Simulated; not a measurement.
Calculated with an electronic-structure code (gas phase, PBE0-D4/def2-TZVP geometries, no zero-point term in ΔE). CBS: MP2 limit from def2 TZ/QZ plus the TZ coupled-cluster correction, frozen cores. DFT in def2-TZVPP. Each species was taken in one conformer, which may not be the lowest.

Reaction (redistribution): `O=CB[SiH3]` + `BC([SiH3])S[SiH3]` → `BC([SiH3])B[SiH3]` + `O=CS[SiH3]`

| level | ΔE (kJ/mol) |
| --- | --- |
| PBE-D4 | -109.3 |
| r2SCAN-D4 | -113.4 |
| PBE0-D4 | -113.3 |
| HF/def2-TZVPP | -94.9 |
| CCSD/def2-TZVPP | -104.6 |
| MP2/def2-QZVPP | -112.4 |
| SCS-MP2/def2-QZVPP | -105.1 |
| CCSD/CBS(def2) | -103.5 |

Q: What does CCSD(T)/CBS give? (Best estimate.)

A: Computed: -105.6 kJ/mol. The listed levels differ from it by -3.7, -7.8, -7.7, 10.7, 1.0, -6.8, 0.5, 2.1 kJ/mol.

Largest T1 diagnostic among the species: 0.021, so the coupled-cluster value is less sure than usual.

The D4 term adds −3.1 kJ/mol with B3LYP and −1.4 kJ/mol with PBE0; it sums over pairs of atoms, weighted by their polarisabilities, and B3LYP, whose exchange is more repulsive, gets the larger term. From PBE to PBE0 (25 % exact exchange), in def2-TZVPP and without D4, ΔE moves by −4.4 kJ/mol. In def2-TZVPP, CCSD(T) changes the Hartree–Fock value by −11.9 kJ/mol (the triples alone add −2.2 kJ/mol) and MP2 changes it by −18.2 kJ/mol.

B3LYP here is the variant with VWN-RPA as its local correlation; programs differ in this.

CCSD(T)/CBS has its own doubt, a few kJ/mol and more with outer-core shells, so smaller differences from it don't rank the levels.

Wall-clock times of runs on species here (8 to 15 atoms): PBE-D4/def2-TZVPP single point (4 runs), 2.9 to 4.5 s each; r2SCAN-D4/def2-TZVPP single point (4 runs), 6 to 9 s each; PBE0-D4/def2-TZVP relaxation (4 runs), 38 to 84 s each; CCSD(T)/def2-TZVPP single point (4 runs), 69 s to 17 min each. They ran on 2 to 4 threads of Arm Neoverse V1 or Arm Neoverse V2. The hosts were shared, and the program was a development build.
